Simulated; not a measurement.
Breaking the In1–H2 bond in ClFHIn (SMILES [F][InH][Cl]) (multiplicity 1 held, fragments rigid). Energies count from the point at 1.694 Å.
Geometry at that point (charge 0, multiplicity 1):
```xyz
4

In    -0.09475    -0.41823     0.20223
H     -1.02124    -1.81325     0.45446
F      1.57815    -0.11257     1.16386
Cl    -0.50233     1.37174    -1.22580
```

R- and RO- levels are restricted; in cc, def2 and unpolarised 6-31G sets they are followed outwards from rest. Active spaces are followed from a long bond inwards. Levels need not reach the same state.

Correlated levels freeze the cores. Filled d and f shells under p-block atoms count as core.

Codes used: the program with Gaussian orbitals. Each number belongs to the level named beside it. In def2 rows elements past Kr take small-core potentials, without spin–orbit coupling.

R-PBE/def2-TZVPP gives 4.112 eV for the energy at R = 5.419 Å.

**Question.** Predict the shift from PBE, with its sign, for: R-r2SCAN/def2-TZVPP, R-B3LYP/def2-TZVPP, R-wB97X-V/def2-TZVPP, R-MP2/def2-TZVPP, R-CCSD(T)/def2-TZVPP, SC-NEVPT2 on CASSCF(2,2)/def2-TZVPP, FIC-MRCISD+Q on CASSCF(2,2)/def2-TZVPP.

**Answer.** R-r2SCAN/def2-TZVPP 0.424; R-B3LYP/def2-TZVPP 0.518; R-wB97X-V/def2-TZVPP 2.088; R-MP2/def2-TZVPP -0.100; R-CCSD(T)/def2-TZVPP -1.327; SC-NEVPT2 on CASSCF(2,2)/def2-TZVPP -1.203; FIC-MRCISD+Q on CASSCF(2,2)/def2-TZVPP -1.009 eV. 3 of 7 lie above PBE; the widest gap is to R-wB97X-V/def2-TZVPP. This far out restricted coupled cluster ends too high or turns over (here the largest doubles amplitude is 0.88 and R-CCSD(T) falls below both multireference levels), so its value reflects a failure of the method and is not the bond's true energy.

Doubts at one or more of the structures used: a restricted determinant that unrestricted orbitals would lower (R-PBE/def2-TZVPP, R-r2SCAN/def2-TZVPP, R-B3LYP/def2-TZVPP, R-wB97X-V/def2-TZVPP, R-MP2/def2-TZVPP, R-CCSD(T)/def2-TZVPP); other coupled-cluster roots lie near (R-CCSD(T)/def2-TZVPP).
